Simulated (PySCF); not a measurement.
F3Sc, triplet, geometry from GFN2-xTB (such geometries of metal compounds can be far from the true shape) (the triplet is an excited state: with d0 Sc(III), the ground state of ScF3 is a closed-shell singlet).

Here is a job for PySCF.
```python
from pyscf import gto, scf, dft

mol = gto.Mole()
mol.atom = '''
    Sc   -0.000000    0.000000   -0.000000
    F    -1.560224   -0.966981    0.065999
    F    -0.001033    1.698383   -0.699430
    F     1.561257   -0.731402    0.633431
'''
mol.basis = '6-31g'
mol.charge = 0
mol.spin = 2
mol.verbose = 4
mol.build()

mf = dft.UKS(mol)
mf.xc = 'm062x'
mf.kernel()
mf.analyze()
```

Task: What does this run give for the dipole moment, total energy?

Result: 
```yaml
dipole_moment: 0.01 D
total_energy: -1059.990766 Ha
```

These values belong to the state on which the SCF converged, which isn't shown to be the lowest triplet.
